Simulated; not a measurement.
Reactions of CH7FO2Si2, SMILES `CO[SiH](F)O[SiH3]`.

Calculated with an electronic-structure code (gas phase, PBE0-D4/def2-TZVP geometries, no zero-point term in ΔE). CCSD(T)/CBS is the MP2 limit (def2-TZVPP, def2-QZVPP) plus CCSD(T) − MP2 in def2-TZVPP, frozen cores. This one scheme is used for every species, atoms too. No spin–orbit coupling; open shells (•) take unrestricted orbitals. Spin–orbit coupling would lower the free atoms: a little for C, F, O, Si. For Ge outer-core shells are correlated without core-valence functions, so the limit isn't a true one: a few kJ/mol of doubt a bond, and 10 to 20 or more in all where bonds break to atoms. Scalar relativity is left out up to krypton. One conformer a species, not always the lowest.

Task: Order these by ΔE at CCSD(T)/CBS, lowest first. (Best estimate.)
A. `CO[SiH](F)O[SiH3]` + CH₃SH → `CO[SiH](F)SC` + `O[SiH3]`
B. `CO[SiH](F)O[SiH3]` → CH₃OH + `F[Si]O[SiH3]`
C. `CO[SiH](F)O[SiH3]` + `COB(C)O` → `COB(C)O[SiH3]` + `CO[SiH](O)F`
D. `CO[SiH](F)O[SiH3]` + SiH₄ → `F[SiH]([SiH3])O[SiH3]` + CH₃OH
E. `CO[SiH](F)O[SiH3]` + `BC[SiH2]Cl` → `B[SiH](F)OC` + `[SiH3]OC[SiH2]Cl`
F. `CO[SiH](F)O[SiH3]` + `C[SiH](C)[NH][AlH2]` → `C[SiH]([SiH3])[NH][AlH2]` + `CO[SiH](F)OC`
G. `CO[SiH](F)O[SiH3]` → C• + F• + 7 H• + 2 O• + 2 Si•
H. `CO[SiH](F)O[SiH3]` + `[OH][GeH2][OH]` → `[OH][GeH2][O][SiH3]` + `CO[SiH](O)F`

Result: H (-0.1 kcal/mol), C (+3.8 kcal/mol), A (+17.5 kcal/mol), D (+32.7 kcal/mol), F (+50.4 kcal/mol), B (+63.7 kcal/mol), E (+72.3 kcal/mol), G (+1193.6 kcal/mol).

Largest T1 diagnostic: 0.014, for `F[Si]O[SiH3]`.

Wall times of runs on species here (5 to 15 atoms): PBE0-D4/def2-TZVPP single point (19 runs), 0.35 to 17 s each on 2 to 4 threads, plus one NVIDIA H100 GPU for 5 of the runs; PBE0-D4/def2-TZVP vibrational analysis (11 runs), 7.5 s to 3.5 min each on 2 to 4 threads. They ran on various AMD EPYC, Arm Neoverse and Intel Xeon processors (where recorded). Some hosts and some GPUs were shared with other jobs. The program was a development build.
